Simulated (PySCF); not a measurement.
Two species compared at the same levels of theory.

First species: CH₈FN₃Si.
SMILES: `F[Si](N)(N)NC`

Second species: C4H8O2S.
SMILES: `CO/C=C/[S@](C)=O`

Levels: PBE0/def2-SVPD for dipole moment, HOMO energy, LUMO energy, HOMO–LUMO gap, static isotropic polarisability and electronic spatial extent ⟨r²⟩ about the centre of nuclear charge; TDDFT PBE0/def2-SVPD for lowest singlet excitation; TDA PBE0/def2-SVPD for lowest triplet excitation (Tamm–Dancoff); GFN2-xTB for rotational constant A and rotational constant C. Geometries: GFN2-xTB. All species are isolated and taken at one optimised geometry, non-relativistic unless stated; the electronic structure was computed with PySCF and density fitting.

Dipoles, sizes and rotational constants follow the conformer. The torsions of the flexible species, by atom-mapped SMILES:
- `[CH3:1][NH:2][Si:3]([NH2:4])([NH2:5])[F:6]`: C1–N2–Si3–N4 46°, H–N4–Si3–N2 -91°, H–N4–Si3–N2 49°, H–N5–Si3–N2 -60°, H–N5–Si3–N2 165°
- `[CH3:1][O:2]/[CH:3]=[CH:4]/[S@:5]([CH3:6])=[O:7]`: C1–O2–C3–C4 -1°, C3–C4–S5–C6 108°

Which of the two has the higher static isotropic polarisability, and by how much?

The second: 81.1 au against 61.1 au, a difference of 20.0 au.

Which of the two has the higher dipole moment, and by how much?

The second: 4.69 D against 2.43 D, a difference of 2.26 D.

Which of the two has the higher T1 energy, and by how much?

The first: 5.90 eV against 4.29 eV, a difference of 1.61 eV.

Which has the higher ⟨r²⟩?

The second: 1186 bohr² against 751 bohr², a difference of 435 bohr².

Which of the two has the higher HOMO energy, and by how much?

The second: -6.61 eV against -6.96 eV, a difference of 0.35 eV.

Which has the higher rotational constant A?

The second: 5.006 GHz against 3.561 GHz, a difference of 1.445 GHz.

Which has the higher HOMO–LUMO gap?

The first: 7.28 eV against 6.55 eV, a difference of 0.73 eV.

Which of the two has the higher S1 energy, and by how much?

The first: 6.08 eV against 5.45 eV, a difference of 0.63 eV.

On the first: The principal polarisabilities are 54.0, 60.6 and 68.8 au; their mean is the isotropic value. No computed singlet falls in the visible range (750 to 380 nm, 1.65 to 3.26 eV); S1 lies 2.82 eV above its blue end.

On the second: No computed singlet falls in the visible range (750 to 380 nm, 1.65 to 3.26 eV); S1 lies 2.19 eV above its blue end. The principal polarisabilities are 64.5, 75.0 and 103.8 au; their mean is the isotropic value.

Run times: of two timed runs behind this (TDDFT PBE0/def2-SVPD; inputs of 14 to 15 atoms), the shorter needed 15 s of wall time and the longer 32 s, on one thread of AMD EPYC 9R45 or Arm Neoverse V1. The hosts were shared, so the times are rough.
